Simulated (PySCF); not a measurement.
PySCF input:

```python
from pyscf import gto, scf, dft

mol = gto.M(
    atom='''
    Sn   -0.00000000   -0.00000000   -0.29954676
    F     0.00000000    0.00000000    1.66414866
    ''',
    basis='def2-tzvpd',
    ecp='def2-tzvp',
    charge=0,
    spin=1,
    symmetry='C2v',
    verbose=4,
)

mf = dft.UKS(mol, xc='mn15').density_fit(auxbasis='def2-universal-jkfit')
mf.grids.level = 4
mf.conv_tol = 1e-9
mf.max_cycle = 100
mf.max_memory = 1500
mf.kernel()
if not mf.converged:
    mf = mf.newton()
    mf.kernel(mf.make_rdm1())
mf.analyze()
```

Predict the final energy.

-313.66429 Eh (MN15/def2-TZVPD).
